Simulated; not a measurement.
Species: Po XXII. Configuration: [Kr] 4d10 4f12 5s2 5p1 5d2 (not the ground configuration).

All-electron calculation, Dirac Kohn-Sham, SOGGA, spin-unpolarised, spherical densities, finite nucleus; open shells fill j = l - 1/2 first; Fermi nuclear charge, rms radius 5.5628 fm. Program: a radial shooting solver on a logarithmic mesh with Libxc functionals.

Energy parts (hartree):
| part | energy |
|---|---|
| total | -22050.0775 |
| kinetic | 25902.8578 |
| electron-nucleus | -54740.0992 |
| Hartree | 7166.2161 |
| exchange-correlation | -379.0522 |

Orbitals (lengths in bohr, moments of r in powers of bohr):
| orbital | occ. | eigenvalue (hartree) | <r> | <r^2> | <r^4> | small-component weight |
|---|---|---|---|---|---|---|
| 1s1/2 | 2 | -3438.119 | 0.01555 | 0.0003359 | 3.142e-07 | 1.03e-01 |
| 2s1/2 | 2 | -636.5085 | 0.06469 | 0.005021 | 0.00004451 | 2.39e-02 |
| 2p1/2 | 2 | -613.0157 | 0.05291 | 0.003517 | 0.00002605 | 2.40e-02 |
| 2p3/2 | 4 | -522.7770 | 0.06208 | 0.004694 | 0.00004324 | 2.10e-02 |
| 3s1/2 | 2 | -169.4644 | 0.1681 | 0.03246 | 0.001595 | 8.10e-03 |
| 3p1/2 | 2 | -158.7633 | 0.1586 | 0.02940 | 0.001373 | 8.05e-03 |
| 3p3/2 | 4 | -138.4529 | 0.1752 | 0.03565 | 0.001989 | 7.16e-03 |
| 3d3/2 | 4 | -120.8551 | 0.1519 | 0.02708 | 0.001291 | 7.05e-03 |
| 3d5/2 | 6 | -116.5607 | 0.1569 | 0.02876 | 0.001441 | 6.82e-03 |
| 4s1/2 | 2 | -53.93977 | 0.3665 | 0.1516 | 0.03290 | 2.88e-03 |
| 4p1/2 | 2 | -49.23750 | 0.3661 | 0.1525 | 0.03403 | 2.79e-03 |
| 4p3/2 | 4 | -44.04743 | 0.3991 | 0.1807 | 0.04749 | 2.46e-03 |
| 4d3/2 | 4 | -36.37069 | 0.3984 | 0.1826 | 0.05121 | 2.27e-03 |
| 4d5/2 | 6 | -35.38066 | 0.4084 | 0.1916 | 0.05621 | 2.19e-03 |
| 4f5/2 | 6 | -25.40451 | 0.4011 | 0.1879 | 0.06195 | 1.88e-03 |
| 4f7/2 | 6 | -25.15900 | 0.4058 | 0.1922 | 0.06461 | 1.84e-03 |
| 5s1/2 | 2 | -23.12907 | 0.7328 | 0.5978 | 0.4870 | 1.03e-03 |
| 5p1/2 | 1 | -21.24770 | 0.7553 | 0.6370 | 0.5579 | 9.69e-04 |
| 5p3/2 | 0 | -19.80023 | 0.8076 | 0.7276 | 0.7240 | 8.84e-04 |
| 5d3/2 | 2 | -16.81702 | 0.8601 | 0.8305 | 0.9602 | 7.79e-04 |
| 5d5/2 | 0 | -16.54906 | 0.8748 | 0.8588 | 1.025 | 7.62e-04 |
| 6s1/2 | 0 | -12.95990 | 1.255 | 1.750 | 4.051 | 5.06e-04 |
| 6p1/2 | 0 | -12.09639 | 1.301 | 1.885 | 4.718 | 4.82e-04 |
| 6p3/2 | 0 | -11.48661 | 1.369 | 2.084 | 5.758 | 4.52e-04 |

The highest occupied level is 5d3/2 at -457.61 eV. The configuration is held as typed, so some empty levels lie below it. The density falls to 0.001 e/bohr^3 at r = 1.78 bohr. The electron density at the nucleus is 3.213e+06 e/bohr^3.

Timing: the calculation behind this needed 0.21 s on one thread (processor not recorded).
